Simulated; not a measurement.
## One elementary step

Start structure (CH6AlNOS, singlet), relaxed at PBE0-D4/def2-TZVP:

| atom | x (Å) | y (Å) | z (Å) |
| --- | --- | --- | --- |
| Al1 | -0.0552 | -0.4759 | 1.0898 |
| N2 | -0.3219 | -0.4788 | -0.6494 |
| C3 | -0.0090 | 0.5171 | -1.6481 |
| S4 | 0.8808 | 1.1943 | 2.1460 |
| H5 | 1.0412 | 1.9211 | 1.0271 |
| O6 | -0.5578 | -1.8438 | 1.9493 |
| H7 | -0.7630 | -1.2934 | -1.0503 |
| H8 | 0.4675 | 1.3841 | -1.1836 |
| H9 | -0.9026 | 0.8861 | -2.1655 |
| H10 | 0.6871 | 0.1429 | -2.4083 |
| H11 | -0.4672 | -1.9535 | 2.8930 |

The step: CH₆AlNOS ([CH3][NH][Al]([OH])[SH]) → AlHSO ([OH][Al][S]) + CH₅N ([CH3][NH2]) (still joined by a long Al–N bond); bonds formed: N2–H5; bonds broken: S4–H5; bonds weakened to dative contacts: Al1–N2. Computed with an electronic-structure code (basis: def2-TZVPP and def2-QZVPP); correlated methods freeze the cores. Extrapolation: Hartree–Fock as exp(−7.88 √X), correlation as X^−2.97. Energies below are by CCSD(T) at an estimated basis limit (MP2 extrapolated from triple and quadruple zeta, plus CCSD(T) − MP2 in triple zeta).

Question: What are the electronic barrier and the energy of the step, from the start structure to the end structure? (An estimate is asked for; the value comes from the calculation.)

Answer: By the calculation: Barrier 128.2 kJ/mol; step energy 37.7 kJ/mol (uphill); reverse barrier, their difference, 90.5 kJ/mol. Barrier and step energy count from the start structure, the reverse barrier from the end structure.

The saddle point: One imaginary mode of 1256i cm⁻¹.
```tsv
pair	start (Å)	saddle (Å)	end (Å)
N2–H5	3.23	1.41	1.02
Al1–N2	1.76	1.87	2.00
S4–H5	1.34	1.65	3.65
```

Zero-point energy (harmonic, PBE0-D4): ZPE is 203.4 kJ/mol at the start and 200.7 kJ/mol at the saddle, so the barrier goes from 128.2 to 125.5 kJ/mol.

T1 diagnostic: at most 0.014.

Labels in which every atom is bracketed show which atoms are joined, not bond orders.

For scale, one of the runs: CCSD(T)/def2-TZVPP, 261 basis functions, launched by `dft run in.yaml --threads 8 --pin off --events-out ev --progress --plain --max-ram 19148MiB`. The run took 89 s on 8 CPU threads of an Arm Neoverse V1 (shared host), with 6 GiB of host memory at its peak.
